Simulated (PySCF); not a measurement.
# A ladder for the ionisation energy of Ra⁺

Ra⁺ [Rn] 7s1 (2S) → Ra²⁺ [Rn] (1S). Scalar values calculated with PySCF 2.14 in ANO-RCC-VTZP (spin-free X2C; valence: [Rn] frozen; valence and next inner shell: [Xe] 4f14 5d10 frozen). The spin-orbit shift comes from two-component X2C-1e calculations (generalised Hartree-Fock, GHF, and MP2 on its spinors, GMP2) in dyall-v2z: GMP2 gives 9.922 eV without and 9.922 eV with screened spin-orbit coupling, a shift of 0.000 eV (GHF: 0.008 eV). Sums use unrounded values; where a UHF row is shifted, it takes the GHF shift.

| method | scalar (eV) | plus spin-orbit shift (eV) | error (eV) |
| --- | --- | --- | --- |
| UHF | 9.438 | 9.445 | -0.702 |
| LDA | 10.457 | 10.457 | 0.310 |
| PBE | 10.257 | 10.257 | 0.109 |
| PBE0 | 10.127 | 10.127 | -0.020 |
| r2SCAN | 9.948 | 9.948 | -0.200 |
| MP2 (valence and next inner shell) | 9.966 | 9.966 | -0.182 |
| SCS-MP2 (valence and next inner shell) | 9.865 | 9.865 | -0.282 |
| PBEsol | 10.224 | 10.224 | 0.077 |
| CAM-B3LYP | 10.220 | 10.220 | 0.072 |
| MN15 | 10.173 | 10.173 | 0.026 |
| CCSD (valence and next inner shell) | 9.935 | 9.935 | -0.212 |
| CCSD(T) (valence and next inner shell) | 9.972 | 9.971 | -0.176 |

Reference: 10.147 eV (measured; NIST Atomic Spectra Database, ionization energies).

The errors of the correlated levels include the incompleteness of the basis and the frozen core, so a lower level can come closer by cancellation.
